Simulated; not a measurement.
Coupled-cluster diagnostics for Nb3C3.

Geometry of the doublet (PBE0-D4/def2-SVP):

| atom | x (Å) | y (Å) | z (Å) |
| --- | --- | --- | --- |
| Nb1 | 0.138 | -1.063 | 1.039 |
| Nb2 | -0.570 | 1.245 | 0.418 |
| Nb3 | 1.965 | 0.286 | -0.114 |
| C4 | -1.226 | -1.772 | -0.289 |
| C5 | 0.945 | 1.781 | -0.602 |
| C6 | -1.252 | -0.477 | -0.453 |

In the def2 sets Nb takes a core potential; there is no spin–orbit coupling. Correlated methods freeze 3 core orbitals; core or outer-core shells of Nb are correlated, in sets that lack core-valence functions. Another isomer (doublet) lies 0.44 eV lower at PBE0-D4/def2-TZVP; other spin states weren't run for this one.

(1) Estimate the CCSD(T) correlation energy, the shares of MP2 and (T), T1 and the reference's ⟨S²⟩ for: charge 0, doublet, own geometry in def2-SVP; and the rough time on 4 threads of Arm Neoverse V2 on a shared host.

## Answers

(1) 
```json
{"state": "charge 0, doublet, own geometry", "basis": "def2-SVP", "correlation (eV)": "-38.183", "MP2 share (%)": "93.5", "(T) share (%)": "8.0", "T1": "0.101", "⟨S²⟩ (pure)": "3.47 (0.75)", "wall time": "5.4 min", "remarks": "flagged by the program, large T1, spin-contaminated"}
```
Customary marks for T1 are 0.02 (closed shells), 0.045 (open shells) and about 0.05 (3d metals). T1 exceeds 0.02 in 1 of 1 rows and 0.045 in 1; the higher it lies, the less the single-reference result can be trusted.
